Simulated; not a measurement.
Input:

```yaml
crystal:
  periodic: [false, false, false]
  atoms:
    - { symbol: C, position_ang: [-1.597932, -1.158489, 0.29998] }
    - { symbol: O, position_ang: [-0.621404, -0.612808, -0.59925] }
    - { symbol: C, position_ang: [0.572984, -0.153584, 0.049894] }
    - { symbol: C, position_ang: [1.451375, 0.707259, -0.903978] }
    - { symbol: Al, position_ang: [0.761806, 1.727711, 0.596433] }
    - { symbol: H, position_ang: [-2.44841, -1.464581, -0.308757] }
    - { symbol: H, position_ang: [-1.202727, -2.029931, 0.838525] }
    - { symbol: H, position_ang: [-1.916416, -0.408346, 1.037312] }
    - { symbol: H, position_ang: [1.10915, -0.971134, 0.542492] }
    - { symbol: H, position_ang: [2.477899, 0.367253, -1.035232] }
    - { symbol: H, position_ang: [0.972831, 0.86791, -1.872431] }
    - { symbol: H, position_ang: [0.517844, 3.073539, 1.389012] }
basis:
  gaussian: { orbitals: "6-31G" }
hamiltonian:
  xc: cam_b3lyp
  dispersion: d4
neb:
  order_check: false
  images: 5
  f_tol: 0.5
  max_iterations: 60
  final_atoms:
    - { symbol: C, position_ang: [-1.49893437, -0.94895812, 0.07330452] }
    - { symbol: O, position_ang: [-0.14973541, -1.41494838, 0.14593812] }
    - { symbol: C, position_ang: [0.84626017, -0.40647514, 0.27712662] }
    - { symbol: C, position_ang: [1.074042, 0.64207012, -0.86102446] }
    - { symbol: Al, position_ang: [0.78742775, 1.46902096, 0.88210893] }
    - { symbol: H, position_ang: [-2.14175519, -1.82746514, 0.1200748] }
    - { symbol: H, position_ang: [-1.72177032, -0.28737319, 0.92764309] }
    - { symbol: H, position_ang: [-1.70486191, -0.4079345, -0.85862101] }
    - { symbol: H, position_ang: [1.77167861, -0.92710344, 0.52579295] }
    - { symbol: H, position_ang: [1.97761117, 0.52426163, -1.45692603] }
    - { symbol: H, position_ang: [0.20939495, 0.76670075, -1.52177332] }
    - { symbol: H, position_ang: [0.62764256, 2.76300346, 1.78035579] }
  initial_path:
    images:
      - { positions_ang: [[-1.597932, -1.158489, 0.29998], [-0.621404, -0.612808, -0.59925], [0.572984, -0.153584, 0.049894], [1.451375, 0.707259, -0.903978], [0.761806, 1.727711, 0.596433], [-2.44841, -1.464581, -0.308757], [-1.202727, -2.029931, 0.838525], [-1.916416, -0.408346, 1.037312], [1.10915, -0.971134, 0.542492], [2.477899, 0.367253, -1.035232], [0.972831, 0.86791, -1.872431], [0.517844, 3.073539, 1.389012]] }
      - { positions_ang: [[-1.53553903, -1.03385452, 0.31715667], [-0.54644538, -0.76990087, -0.59035952], [0.63708405, -0.28143601, 0.00828868], [1.42470524, 0.68257554, -0.92369331], [0.70626703, 1.57216813, 0.65133306], [-2.42857754, -1.35996481, -0.25021104], [-1.22597176, -1.76226163, 0.994396], [-1.78589196, -0.15649832, 0.82393241], [1.27430463, -1.0604732, 0.44581517], [2.45651513, 0.45572798, -1.0355835], [0.87304784, 0.84778906, -1.85683097], [0.22750175, 2.81092765, 1.44975635]] }
      - { positions_ang: [[-1.47314605, -0.90922004, 0.33433334], [-0.47148676, -0.92699374, -0.58146905], [0.7011841, -0.40928803, -0.03331664], [1.39803547, 0.65789208, -0.94340862], [0.65072806, 1.41662526, 0.70623313], [-2.40874508, -1.25534861, -0.19166508], [-1.24921651, -1.49459225, 1.150267], [-1.65536791, 0.09534935, 0.61055282], [1.43945925, -1.1498124, 0.34913835], [2.43513126, 0.54420296, -1.035935], [0.77326468, 0.82766813, -1.84123094], [-0.0628405, 2.54831629, 1.51050069]] }
      - { positions_ang: [[-1.41075308, -0.78458555, 0.35151001], [-0.39652814, -1.0840866, -0.57257857], [0.76528416, -0.53714004, -0.07492196], [1.37136571, 0.63320861, -0.96312392], [0.59518909, 1.26108239, 0.76113319], [-2.38891263, -1.15073242, -0.13311912], [-1.27246127, -1.22692288, 1.306138], [-1.52484387, 0.34719703, 0.39717322], [1.60461388, -1.2391516, 0.25246152], [2.41374739, 0.63267793, -1.0362865], [0.67348152, 0.80754719, -1.8256309], [-0.35318275, 2.28570494, 1.57124504]] }
      - { positions_ang: [[-1.44014685, -0.83937641, 0.25877485], [-0.3142639, -1.19437386, -0.33307301], [0.79227616, -0.49358507, 0.04242757], [1.2722578, 0.63616245, -0.92909077], [0.65926864, 1.33039524, 0.80145844], [-2.30652682, -1.37630999, -0.04872115], [-1.42223095, -0.91373965, 1.17997303], [-1.58484989, 0.09548652, -0.02142485], [1.66030212, -1.13513555, 0.343572], [2.26836865, 0.59653917, -1.17649968], [0.518786, 0.79393171, -1.72434504], [-0.02624098, 2.44480445, 1.64094862]] }
      - { positions_ang: [[-1.46954061, -0.89416727, 0.16603968], [-0.23199966, -1.30466112, -0.09356744], [0.81926816, -0.45003011, 0.15977709], [1.1731499, 0.63911628, -0.89505761], [0.72334819, 1.3997081, 0.84178369], [-2.224141, -1.60188756, 0.03567683], [-1.57200064, -0.60055642, 1.05380806], [-1.6448559, -0.15622399, -0.44002293], [1.71599037, -1.03111949, 0.43468247], [2.12298991, 0.5604004, -1.31671286], [0.36409047, 0.78031623, -1.62305918], [0.30070079, 2.60390395, 1.71065221]] }
      - { positions_ang: [[-1.49893437, -0.94895812, 0.07330452], [-0.14973541, -1.41494838, 0.14593812], [0.84626017, -0.40647514, 0.27712662], [1.074042, 0.64207012, -0.86102446], [0.78742775, 1.46902096, 0.88210893], [-2.14175519, -1.82746514, 0.1200748], [-1.72177032, -0.28737319, 0.92764309], [-1.70486191, -0.4079345, -0.85862101], [1.77167861, -0.92710344, 0.52579295], [1.97761117, 0.52426163, -1.45692603], [0.20939495, 0.76670075, -1.52177332], [0.62764256, 2.76300346, 1.78035579]] }
```

Launched with:

```bash
$ dft run input.yaml --threads 1 --pin off --max-ram 2048MiB --backend cpu --events-out ev --progress --plain --runs-dir out
```

Hardware: 1 thread of Arm Neoverse V1 (shared host).

Problem. Roughly how long does this run take, and how much memory?

Solution. 120 s, with a peak of 0.17 GiB, for 4 band iterations.
